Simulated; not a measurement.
`BB(C)C[SiH3]` + `C#CO` → `C#COC[SiH3]` + `BBC`  (substitution at a C–B bond)

Gas-phase electronic energies from the program, PBE0-D4/def2-TZVP geometries. CCSD(T)/CBS adds triple-zeta CCSD(T) − MP2 to the extrapolated MP2 energy (def2 sets, frozen cores). This one scheme is used for every species. DFT in def2-TZVPP. One conformer a species, not always the lowest.

`BB(C)C[SiH3]`:

```xyz
15

B     1.763   -1.086    0.430
B     0.209   -0.735   -0.022
C    -0.280   -1.142   -1.466
C    -0.757    0.070    0.903
Si   -0.566    1.907    0.529
H     2.031   -2.121    0.977
H     2.694   -0.358    0.218
H     0.243   -1.992   -1.910
H    -0.073   -0.283   -2.119
H    -1.358   -1.320   -1.520
H    -0.549   -0.023    1.973
H    -1.813   -0.164    0.724
H    -1.519    2.698    1.352
H     0.816    2.362    0.838
H    -0.841    2.187   -0.906
```

`C#CO`:

Cartesian coordinates in Å:
```
C -0.575 -0.014 -0.953
C 0.041 0.159 0.060
O 0.705 0.424 1.147
H -1.121 -0.174 -1.850
H 0.950 -0.395 1.595
```

`C#COC[SiH3]`:

Cartesian coordinates in Å:
```
C -1.443 -0.634 2.078
C -1.415 -0.232 0.948
O -1.414 0.212 -0.264
C -0.274 -0.183 -1.064
Si 1.367 0.588 -0.494
H -1.476 -0.978 3.082
H -0.216 -1.276 -1.084
H -0.513 0.158 -2.073
H 1.782 0.065 0.829
H 1.223 2.064 -0.438
H 2.378 0.217 -1.519
```

`BBC`:

```xyz
9

B     1.151   -0.800    0.802
B    -0.260   -0.459    0.043
C    -0.708    0.898   -0.592
H     2.118   -1.200    0.213
H     1.273   -0.704    1.994
H    -1.038   -1.379   -0.062
H    -0.073    1.761   -0.387
H    -0.721    0.742   -1.680
H    -1.743    1.140   -0.331
```

CCSD(T)/CBS gives +119.7 kJ/mol.

Problem. Another level gave +110.4 kJ/mol. Which?
A. HF/def2-TZVPP
B. CCSD(T)/def2-TZVPP
C. MP2/def2-TZVPP
D. B2PLYP/def2-TZVPP

Solution. D. B2PLYP 110.4, HF/def2-TZVPP 100.3, CCSD(T)/def2-TZVPP 118.1, MP2/def2-TZVPP 125.2 kJ/mol.

Largest T1 diagnostic among the species: 0.013.

The D4 term adds +5.4 kJ/mol with B3LYP and +3.1 kJ/mol with PBE0; it sums over pairs of atoms, weighted by their polarisabilities, and B3LYP, whose exchange is more repulsive, gets the larger term. From PBE to PBE0 (25 % exact exchange), in def2-TZVPP and without D4, ΔE moves by +5.3 kJ/mol.

B3LYP here is the variant with VWN-RPA as its local correlation; programs differ in this.

CCSD(T)/CBS has its own doubt, a few kJ/mol and more with outer-core shells, so smaller differences from it don't rank the levels.

Wall-clock times of runs on species here (5 to 15 atoms): PBE0-D4/def2-TZVPP single point (4 runs), 0.45 to 2.8 s each; PBE0-D4/def2-TZVP relaxation (4 runs), 3.5 to 52 s each; PBE0-D4/def2-TZVP vibrational analysis (3 runs), 10 s to 2.4 min each; CCSD(T)/def2-TZVPP single point (4 runs), 2.7 s to 3.8 min each. They ran on 2 to 4 threads of various AMD EPYC and Arm Neoverse processors. The hosts were shared with other jobs. The program was a development build.
